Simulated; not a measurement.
The gradient vanishes at this geometry of Cl2H2O2Si2.

```xyz
8

Cl     2.4327     1.0232    -1.1046
Si     1.0387     0.4884     0.2627
O     -0.4854     1.0727    -0.0753
Si    -1.0387    -0.4884    -0.2627
Cl    -2.4327    -1.0232     1.1046
O      0.4854    -1.0727     0.0753
H      1.5528     0.8148     1.5987
H     -1.5528    -0.8148    -1.5987
```
Charge 0, spin multiplicity 1.

Task: A frequency calculation with PBE0/def2-TZVP, restricted as run follows. What does it show?

Result: Minimum. Modes (cm⁻¹): 79, 123, 196, 252, 394, 492, 592, 651, 663, 706, 792, 842, 856, 866, 924, 935, 2316, 2318.
